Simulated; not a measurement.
All-electron atom: Md XLII in [Ar] 3d10 4s2 4p5 4d10 4f14 5s1 (not the ground configuration). All-electron calculation, Dirac Kohn-Sham, HCTH/407, spin-unpolarised, spherical densities, point nucleus; open shells are shared between the two j in proportion to 2j + 1. Program: a radial shooting solver on a logarithmic mesh with Libxc functionals.

Normalised radial functions P(r) = r R(r) (large component), r in bohr:

| r | 4p1/2 | 4d3/2 |
|---|---|---|
| 0.00108 | 0.1016 | 0.0003 |
| 0.001227 | 0.1129 | 0.0005 |
| 0.001395 | 0.1256 | 0.0006 |
| 0.001598 | 0.1409 | 0.0008 |
| 0.001816 | 0.1574 | 0.0010 |
| 0.002064 | 0.1760 | 0.0014 |
| 0.002346 | 0.1971 | 0.0018 |
| 0.002666 | 0.2211 | 0.0024 |
| 0.00303 | 0.2484 | 0.0032 |
| 0.003472 | 0.2813 | 0.0043 |
| 0.003946 | 0.3164 | 0.0057 |
| 0.004485 | 0.3560 | 0.0076 |
| 0.005097 | 0.4003 | 0.0102 |
| 0.005793 | 0.4495 | 0.0137 |
| 0.006584 | 0.5038 | 0.0184 |
| 0.007543 | 0.5667 | 0.0252 |
| 0.008573 | 0.6301 | 0.0337 |
| 0.009744 | 0.6963 | 0.0452 |
| 0.01107 | 0.7635 | 0.0604 |
| 0.01259 | 0.8287 | 0.0805 |
| 0.01442 | 0.8913 | 0.1087 |
| 0.01639 | 0.9382 | 0.1435 |
| 0.01863 | 0.9666 | 0.1882 |
| 0.02117 | 0.9683 | 0.2448 |
| 0.02406 | 0.9341 | 0.3155 |
| 0.02735 | 0.8546 | 0.4019 |
| 0.03133 | 0.7112 | 0.5123 |
| 0.03561 | 0.5148 | 0.6331 |
| 0.04047 | 0.2585 | 0.7676 |
| 0.046 | -0.0505 | 0.9101 |
| 0.05228 | -0.3943 | 1.0506 |
| 0.05942 | -0.7431 | 1.1741 |
| 0.06808 | -1.0729 | 1.2649 |
| 0.07737 | -1.2915 | 1.2872 |
| 0.08794 | -1.3682 | 1.2228 |
| 0.09995 | -1.2598 | 1.0500 |
| 0.1136 | -0.9452 | 0.7564 |
| 0.1301 | -0.3999 | 0.3158 |
| 0.1479 | 0.2552 | -0.1943 |
| 0.1681 | 0.9546 | -0.7485 |
| 0.1911 | 1.5860 | -1.2812 |
| 0.2172 | 2.0424 | -1.7198 |
| 0.2468 | 2.2513 | -2.0005 |
| 0.2828 | 2.1841 | -2.0840 |
| 0.3214 | 1.8955 | -1.9605 |
| 0.3653 | 1.4777 | -1.6800 |
| 0.4151 | 1.0316 | -1.3083 |
| 0.4718 | 0.6399 | -0.9198 |
| 0.5363 | 0.3489 | -0.5782 |
| 0.6144 | 0.1567 | -0.3084 |
| 0.6983 | 0.0627 | -0.1482 |
| 0.7936 | 0.0210 | -0.0610 |
| 0.902 | 0.0057 | -0.0211 |
| 1.025 | 0.0012 | -0.0059 |
| 1.165 | 0.0002 | -0.0013 |
| 1.335 | 0.0000 | -0.0002 |
| 1.517 | 0.0000 | 0.0000 |
| 1.724 | 0.0000 | 0.0000 |

4p1/2: eigenvalue -3187.2 eV, 2 radial nodes at r = 0.0451, 0.141 bohr, <r> = 0.267 bohr, 90 % of the charge inside 0.386 bohr. 4d3/2: eigenvalue -2471.4 eV, 1 radial node at r = 0.141 bohr, <r> = 0.294 bohr, 90 % of the charge inside 0.432 bohr.

Cost: the calculation behind this took 0.16 s (wall time) on one thread (processor not recorded).
